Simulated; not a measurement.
Species: Pr4+. Configuration: [Xe] 4f1. Calculated with a radial shooting solver on a logarithmic mesh with Libxc functionals: scalar-relativistic Kohn-Sham, HCTH/407, spin-polarised, spherical densities, finite nucleus; open shells are filled with parallel spins first (spin-orbit coupling, left out, can overturn this in heavy ions); Fermi nuclear charge, rms radius 4.8919 fm.

Normalised radial functions P(r) = r R(r), r in bohr:

| r | 4d up |
|---|---|
| 0.001287 | 0.0000 |
| 0.00169 | 0.0000 |
| 0.002236 | 0.0001 |
| 0.002935 | 0.0001 |
| 0.003883 | 0.0003 |
| 0.005097 | 0.0005 |
| 0.006744 | 0.0011 |
| 0.008852 | 0.0024 |
| 0.01171 | 0.0051 |
| 0.01537 | 0.0106 |
| 0.02034 | 0.0218 |
| 0.0267 | 0.0430 |
| 0.03533 | 0.0835 |
| 0.04637 | 0.1518 |
| 0.06135 | 0.2641 |
| 0.08053 | 0.4174 |
| 0.1066 | 0.5989 |
| 0.1399 | 0.7323 |
| 0.1851 | 0.7085 |
| 0.2429 | 0.4162 |
| 0.3214 | -0.1699 |
| 0.4218 | -0.8304 |
| 0.5582 | -1.2718 |
| 0.7326 | -1.2520 |
| 0.9694 | -0.8666 |
| 1.272 | -0.4332 |
| 1.684 | -0.1440 |
| 2.21 | -0.0309 |
| 2.924 | -0.0035 |
| 3.838 | -0.0002 |
| 5.078 | 0.0000 |

4d up: eigenvalue -163.23 eV, 1 radial node at r = 0.299 bohr, <r> = 0.714 bohr, 90 % of the charge inside 1.07 bohr.

Run time: the calculation behind this took 0.21 s of wall time on one thread (processor not recorded).
